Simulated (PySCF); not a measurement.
A PySCF script (with the pyscf-properties extension) for the NMR shieldings of SMILES C1(=C)[C](=C)[GeH2][N]1C, C$_{5}$H$_{9}$GeN, on a GFN2-xTB geometry:

```python
import basis_set_exchange as bse
import numpy as np
from pyscf import gto, dft
from pyscf.prop import nmr

atoms = """
C    -1.845470   -1.173277    1.499795
C    -0.876595   -0.865969    0.654820
Ge    0.336027   -1.752111   -0.621428
N     0.699658    0.062290   -0.627360
C     1.561769    1.021970   -1.259103
C    -0.262089    0.430962    0.316911
C    -0.548151    1.642736    0.785359
H    -2.337122   -0.417022    2.092800
H    -2.185861   -2.186783    1.634132
H     1.531059   -2.592283   -0.195576
H    -0.111374   -2.276938   -1.978720
H     2.176357    1.546767   -0.519800
H     0.982471    1.767208   -1.814940
H     2.219507    0.500982   -1.953533
H    -0.024413    2.522570    0.458905
H    -1.323372    1.777843    1.516325
"""
names = dict.fromkeys(["C", "Ge", "N", "H"], "pcSseg-1")
basis = {el: gto.basis.parse(bse.get_basis(n, elements=[el], fmt="nwchem")) for el, n in names.items()}
mol = gto.M(atom=atoms, basis=basis, charge=0, verbose=0)
mf = dft.RKS(mol, xc="PBE0")
mf.grids.level = 2
mf.grids.alignment = dft.numint.BLKSIZE   # the property module wants whole blocks of grid points
mf.conv_tol = 1e-9
mf.kernel()

calc = nmr.RKS(mf)   # GIAO
C = mf.mo_coeff
Co = C[:, mf.mo_occ > 0]
resp = mf.gen_response(singlet=True, hermi=2)
def vind(x):   # induced exchange potential for any number of trial vectors
    d = np.einsum("pi,xij,qj->xpq", C, 2 * x.reshape(-1, C.shape[1], Co.shape[1]), Co, optimize=True)
    return np.einsum("xpq,pi,qj->xij", resp(d - d.transpose(0, 2, 1)), C, Co, optimize=True).ravel()
mo1, _ = nmr.rhf.solve_mo1(calc, with_cphf=vind)
sigma = calc.kernel(mo1)
for i, s in enumerate(sigma):   # ppm
    print("%2d %-2s %9.2f" % (i, mol.atom_pure_symbol(i), np.trace(s) / 3))
```

Task: Give the expected output.

Result: 
```
 0 C      63.21
 1 C      30.75
 2 Ge   1368.83
 3 N     170.57
 4 C     152.61
 5 C      20.40
 6 C     115.68
 7 H      25.35
 8 H      26.16
 9 H      25.84
10 H      25.83
11 H      28.86
12 H      28.87
13 H      29.02
14 H      28.15
15 H      27.58
```

These numbers come from an equivalent density-fitted implementation of the same equations, which agrees with the script to about 0.01 ppm for H and up to a few tenths of a ppm for heavy atoms, so last digits may differ.

Relativistic effects, spin–orbit coupling among them, are left out; they matter for Ge and for the light atoms bonded to it.

Size and cost of the density-fitted run: 188 basis functions, 74 s wall time on 1 thread of an Arm Neoverse N1, shared host; peak memory 0.89 GiB.
